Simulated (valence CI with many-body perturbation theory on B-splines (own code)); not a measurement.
Results of a calculation; reference values are marked as such.
## Energy levels of Ts³⁴⁺

Level of theory: configuration interaction combined with many-body perturbation theory (CI+MBPT): five valence electrons over a frozen Dirac-Fock core [Xe] 4f14 5d10, radial functions for each j: 7 s, 7 p, 7 d, 7 f, 4 g, 2 h, with the one-electron correlation potential Σ1, the two-electron term Σ2, the three-electron term Σ3, Breit, model QED; selected CI, second order for the rest, scaled by the run's own slope (own B-spline code, finite nucleus).

The last digits are not significant, and no measured levels were compared; by estimate large intervals hold to a few tenths of a per cent, small ones and those within an open d or f shell to about a per cent. Core correlation moves these levels by up to 20000 cm⁻¹, and in measured spectra 5 to 20 % of such shifts remained as error; rates that hang on mixing are uncertain with them. Among the levels kept, up to 340 cm⁻¹ of a level comes from second order outside the variational space, and about a tenth of that is noise between levels of different J, which matters for small intervals. The start configuration was taken from a lighter ion of the sequence.

Levels 1 to 45 of 51, with energies above the lowest level, (5f5/2^5) J=5/2. "Leading %" is the weight of the configuration and term that name the level; weights of strongly mixed levels are sums over their largest components and can fall short. In the jj column 3d3/2^4 stands for four electrons in 3d with j = 3/2.

| No. | Configuration | Term | J | E (eV) | Leading % | Leading jj | g |
| --- | --- | --- | --- | --- | --- | --- | --- |
| 1 | 5f5 | 4G° | 5/2 | 0.000 | 35 | 5f5/2^5 (96 %) | 0.755 |
| 2 | 5f5 | 6H° | 7/2 | 9.351 | 40 | 5f5/2^4 5f7/2 (96 %) | 0.976 |
| 3 | 5f5 | 6H° | 5/2 | 10.028 | 31 | 5f5/2^4 5f7/2 (94 %) | 0.916 |
| 4 | 5f5 | 4F° | 3/2 | 10.475 | 37 | 5f5/2^4 5f7/2 (97 %) | 0.844 |
| 5 | 5f5 | 6F° | 1/2 | 11.475 | 37 | 5f5/2^4 5f7/2 (93 %) | -0.069 |
| 6 | 5f5 | 2L° | 15/2 | 12.253 | 29 | 5f5/2^4 5f7/2 (98 %) | 0.991 |
| 7 | 5f5 | 6H° | 9/2 | 12.358 | 23 | 5f5/2^4 5f7/2 (90 %) | 1.007 |
| 8 | 5f5 | 4I° | 11/2 | 13.111 | 21 | 5f5/2^4 5f7/2 (93 %) | 1.002 |
| 9 | 5f4 6s | 6I | 7/2 | 13.383 | 45 | 5f5/2^4 6s (91 %) | 0.614 |
| 10 | 5f5 | 2K° | 13/2 | 13.542 | 22 | 5f5/2^4 5f7/2 (93 %) | 0.993 |
| 11 | 5f5 | 6F° | 7/2 | 14.073 | 18 | 5f5/2^4 5f7/2 (84 %) | 1.072 |
| 12 | 5f4 6s | 4H | 9/2 | 15.230 | 22 | 5f5/2^4 6s (92 %) | 0.944 |
| 13 | 5f5 | 2G° | 9/2 | 15.407 | 17 | 5f5/2^4 5f7/2 (86 %) | 1.079 |
| 14 | 5f5 | 2D° | 5/2 | 16.187 | 18 | 5f5/2^4 5f7/2 (88 %) | 1.248 |
| 15 | 5f4 6s | 4F | 3/2 | 16.714 | 43 | 5f5/2^4 6s (96 %) | 0.583 |
| 16 | 5f5 | 2H° | 11/2 | 16.957 | 23 | 5f5/2^4 5f7/2 (86 %) | 1.100 |
| 17 | 5f5 | 4P° | 3/2 | 17.308 | 27 | 5f5/2^4 5f7/2 (94 %) | 1.502 |
| 18 | 5f4 6s | 4F | 5/2 | 17.415 | 23 | 5f5/2^4 6s (95 %) | 1.139 |
| 19 | 5f5 | 6H° | 9/2 | 20.634 | 36 | 5f5/2^3 5f7/2^2 (91 %) | 1.033 |
| 20 | 5f5 | 6F° | 5/2 | 21.051 | 34 | 5f5/2^3 5f7/2^2 (94 %) | 0.916 |
| 21 | 5f5 | 4F° | 3/2 | 21.774 | 47 | 5f5/2^3 5f7/2^2 (96 %) | 0.760 |
| 22 | 5f5 | 6F° | 7/2 | 21.849 | 21 | 5f5/2^3 5f7/2^2 (86 %) | 1.056 |
| 23 | 5f5 | 4M° | 15/2 | 21.875 | 35 | 5f5/2^3 5f7/2^2 (97 %) | 1.060 |
| 24 | 5f5 | 6H° | 11/2 | 21.887 | 41 | 5f5/2^3 5f7/2^2 (88 %) | 1.046 |
| 25 | 5f5 | 2P° | 1/2 | 22.060 | 51 | 5f5/2^3 5f7/2^2 (92 %) | 0.212 |
| 26 | 5f5 | 4D° | 7/2 | 22.361 | 27 | 5f5/2^4 5f7/2 (80 %) | 1.265 |
| 27 | 5f5 | 4L° | 13/2 | 22.366 | 32 | 5f5/2^3 5f7/2^2 (92 %) | 1.052 |
| 28 | 5f5 | 4M° | 17/2 | 22.881 | 52 | 5f5/2^3 5f7/2^2 (99 %) | 1.020 |
| 29 | 5f4 6s | 4P | 1/2 | 23.202 | 46 | 5f5/2^4 6s (93 %) | 2.386 |
| 30 | 5f5 | 4F° | 5/2 | 23.218 | 16 | 5f5/2^3 5f7/2^2 (86 %) | 1.161 |
| 31 | 5f5 | 4G° | 7/2 | 23.535 | 37 | 5f5/2^3 5f7/2^2 (91 %) | 0.991 |
| 32 | 5f5 | 6F° | 9/2 | 23.729 | 30 | 5f5/2^3 5f7/2^2 (85 %) | 1.090 |
| 33 | 5f4 6s | 6I | 11/2 | 23.808 | 56 | 5f5/2^3 5f7/2 6s (92 %) | 1.044 |
| 34 | 5f4 6s | 6I | 9/2 | 23.816 | 54 | 5f5/2^3 5f7/2 6s (88 %) | 0.918 |
| 35 | 5f5 | 4P° | 3/2 | 24.247 | 36 | 5f5/2^3 5f7/2^2 (94 %) | 1.586 |
| 36 | 5f5 | 4L° | 15/2 | 24.367 | 48 | 5f5/2^3 5f7/2^2 (96 %) | 1.007 |
| 37 | 5f5 | 4H° | 9/2 | 24.388 | 34 | 5f5/2^3 5f7/2^2 (94 %) | 1.031 |
| 38 | 5f5 | 2N° | 19/2 | 24.728 | 37 | 5f5/2^3 5f7/2^2 (96 %) | 1.030 |
| 39 | 5f5 | 4I° | 11/2 | 24.825 | 24 | 5f5/2^3 5f7/2^2 (94 %) | 1.020 |
| 40 | 5f4 6s | 6F | 1/2 | 24.865 | 64 | 5f5/2^3 5f7/2 6s (97 %) | -0.367 |
| 41 | 5f5 | 2N° | 21/2 | 24.889 | 46 | 5f5/2^3 5f7/2^2 (98 %) | 1.032 |
| 42 | 5f5 | 4K° | 13/2 | 24.966 | 34 | 5f5/2^3 5f7/2^2 (96 %) | 1.005 |
| 43 | 5f5 | 2M° | 17/2 | 25.102 | 52 | 5f5/2^3 5f7/2^2 (98 %) | 1.001 |
| 44 | 5f4 6s | 6I | 7/2 | 25.108 | 26 | 5f5/2^3 5f7/2 6s (91 %) | 0.921 |
| 45 | 5f5 | 2K° | 13/2 | 25.260 | 31 | 5f5/2^3 5f7/2^2 (97 %) | 1.020 |

Where two levels of one J and parity lie close, their mixing, g and order are uncertain.

The ionisation energy to 5f4 3H_4 of the next ion comes out as 1041.8 eV. All 51 levels together are meant to be complete up to 26.454 eV.

Time and hardware: the calculation behind this took 25 min (wall time) on one thread of Intel Xeon at 2.3 GHz. The host was shared, so the time is rough.
